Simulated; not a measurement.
The platinum ion Pt23+, 55 electrons, occupied as [Ar] 3d10 4s2 4p5 4d10 4f9 5f1 (not the ground configuration).

Method: scalar-relativistic Kohn-Sham, TASK exchange with Perdew-Wang LDA correlation, spin-polarised, spherical densities, finite nucleus; open shells are filled with parallel spins first (spin-orbit coupling, left out, can overturn this in heavy ions); meta-GGA in the generalised Kohn-Sham scheme; Fermi nuclear charge, rms radius 5.427 fm; computed with a radial shooting solver on a logarithmic mesh with Libxc functionals.

Energy parts (hartree):
| part | energy |
|---|---|
| total | -18157.5656 |
| kinetic | 20264.6971 |
| electron-nucleus | -43730.2441 |
| Hartree | 5632.6214 |
| exchange-correlation | -324.6400 |

Orbitals (lengths in bohr, moments of r in powers of bohr):
| orbital | occ. | eigenvalue (hartree) | <r^4> | <r^2> |
|---|---|---|---|---|
| 1s up | 1 | -2910.656 | 4.532e-07 | 0.0004066 |
| 1s down | 1 | -2910.613 | 4.532e-07 | 0.0004066 |
| 2s up | 1 | -533.5357 | 0.00006677 | 0.006209 |
| 2s down | 1 | -533.5066 | 0.00006675 | 0.006209 |
| 2p up | 3 | -465.8879 | 0.00005379 | 0.005206 |
| 2p down | 3 | -465.8440 | 0.00005377 | 0.005206 |
| 3s up | 1 | -144.9918 | 0.002411 | 0.04001 |
| 3s down | 1 | -144.6934 | 0.002400 | 0.03992 |
| 3p up | 3 | -125.2128 | 0.002631 | 0.04098 |
| 3p down | 3 | -124.9018 | 0.002616 | 0.04087 |
| 3d up | 5 | -103.6819 | 0.002019 | 0.03393 |
| 3d down | 5 | -103.4313 | 0.002002 | 0.03379 |
| 4s up | 1 | -49.90222 | 0.04867 | 0.1851 |
| 4s down | 1 | -49.43986 | 0.04911 | 0.1859 |
| 4p up | 3 | -43.16015 | 0.06131 | 0.2060 |
| 4p down | 2 | -42.70950 | 0.06186 | 0.2070 |
| 4d up | 5 | -34.99163 | 0.07438 | 0.2218 |
| 4d down | 5 | -34.52387 | 0.07513 | 0.2229 |
| 4f up | 7 | -25.98090 | 0.08219 | 0.2202 |
| 4f down | 2 | -25.43959 | 0.08396 | 0.2222 |
| 5f up | 1 | -14.06071 | 1.747 | 1.109 |

The highest occupied level is 5f up at -382.61 eV. Spin moment in Bohr magnetons: 7. Summed over all electrons, <r^2> = 7.430 bohr^2, which gives a Langevin (diamagnetic) susceptibility term of -5.88 x 10^-6 cm^3/mol. The electron density at the nucleus is 2.124e+06 e/bohr^3 (large components only). The spin density at the nucleus is -77.89 e/bohr^3 (1s -52.88, 2s -5.10, 3s -82.94, 4s 63.03). The density falls to 0.001 e/bohr^3 at r = 1.89 bohr.

Empty levels of this run are not shown, since the potential may be unsettled where no density lies.

The calculation behind this took 0.26 s of wall time on one thread (processor not recorded).
